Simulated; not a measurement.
The numbers below are computed, except where a source is named.
Q: Ionisation of Lr2+, [Rn] 5f14 7s1, to Lr3+, [Rn] 5f14, under several functionals. Scalar-relativistic Kohn-Sham, spin-polarised, spherical densities, finite nucleus; open shells are filled with parallel spins first (spin-orbit coupling, left out, can overturn this in heavy ions); a radial shooting solver on a logarithmic mesh with Libxc functionals. Known Delta-SCF values: Wu-Cohen GGA 21.998 eV. What does LDA (Slater exchange, VWN5 correlation) give, and what is its highest occupied eigenvalue?

A: 22.350 eV by Delta-SCF; the 7s eigenvalue is -18.969 eV. NIST: 21.80 eV (theoretical).

Run times: 16 timed runs behind this needed 0.56 to 0.67 s of wall time each (median 0.6 s), on one thread (processor not recorded).
